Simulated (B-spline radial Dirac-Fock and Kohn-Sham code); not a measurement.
Scattering functions of Th⁶⁴⁺

System: the Th⁶⁴⁺ ion, 1s2 2s2 2p6 3s2 3p6 3d8.

The computed values come from a radial atomic solver: configuration-average Dirac-Fock orbitals. f₀ is the Fourier transform of the spherical electron density, S the Waller-Hartree incoherent function, and s = sin θ/λ. The electron scattering factor follows from the Mott-Bethe formula f_e = 0.023934 Å⁻¹·(Z − f₀)/s².

```
s (Å⁻¹)      f₀       S  f_e (Å)
      0  26.000   0.000        –
   0.05  25.993   0.007  612.782
    0.1  25.970   0.026  153.249
   0.15  25.933   0.059   68.151
    0.2  25.880   0.104   38.366
   0.25  25.814   0.162   24.580
    0.3  25.732   0.233   17.091
   0.35  25.636   0.316   12.575
    0.4  25.526   0.411    9.644
   0.45  25.402   0.518    7.635
    0.5  25.265   0.637    6.197
    0.6  24.951   0.907    4.325
    0.7  24.586   1.218    3.195
    0.8  24.174   1.567    2.462
    0.9  23.720   1.951    1.958
      1  23.225   2.365    1.598
    1.1  22.696   2.804    1.331
    1.2  22.135   3.266    1.128
    1.4  20.939   4.239    0.843
    1.6  19.673   5.252    0.658
    1.8  18.371   6.279    0.529
      2  17.066   7.295    0.436
    2.5  13.966   9.690    0.291
      3  11.325  11.778    0.209
    3.5   9.268  13.542    0.158
      4   7.770  15.023    0.123
      5   6.000  17.347    0.080
      6   5.074  19.083    0.056
```

f₀ starts at the number of electrons, 26, and has fallen to half at s ≈ 2.68 Å⁻¹. The sum of ⟨r²⟩ over the electrons is 0.4068 bohr². For an ion f_e diverges as s goes to zero, because of the net charge.
